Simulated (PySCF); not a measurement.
Ligand exchange on a metal centre used in film growth or etching (M(amd)X3, M = Zr). All species are isolated molecules in the gas phase. One relaxed conformer stands for each flexible species; it need not be the lowest. In the def2 sets, heavy atoms carry core potentials. All members: neutral, multiplicity 1. Level: B3LYP-D3(BJ)/def2-TZVP // BP86-D3(BJ)/def2-SVP (PySCF), beside PBE-D3(BJ)/def2-TZVP // BP86-D3(BJ)/def2-SVP (PySCF) at the same geometries. B3LYP has the VWN-RPA correlation part, as in Gaussian.  Orbital energies are measured against the vacuum level.

```tsv
species	HOMO, PBE (eV)	HOMO, B3LYP-D3(BJ) (eV)
[Zr(formamidinato)(Cl)3]	-6.58	withheld
[Zr(formamidinato)(Br)3]	-6.56	-7.59
[Zr(formamidinato)(F)3]	-6.40	-7.48
[Zr(formamidinato)(H)3]	-5.95	-7.03
[Zr(formamidinato)(OH)3]	-5.48	-6.52
[Zr(formamidinato)(NH2)3]	-5.10	-6.17
```

**Question.** Fit y = a + b·x, y being the HOMO at the first level, to the 5 complete rows by least squares, with x = the PBE value in eV. Give a, b and the rms residual, and predict the withheld value.

**Answer.** Means of the 5 rows: x̄ = -5.898, ȳ = -6.958 eV. Σ(x − x̄)² = 1.5045 and Σ(x − x̄)(y − ȳ) = 1.4961, so b = 0.994 and a = ȳ − b·x̄ = -1.095 eV. The rms residual is 0.021 eV. At x = -6.58 the line gives -7.64 eV, outside the range of the fitted rows. The run for [Zr(formamidinato)(Cl)3] gave -7.62 eV, so the line is off by 0.02 eV, within twice the rms residual.

Codes: PySCF.
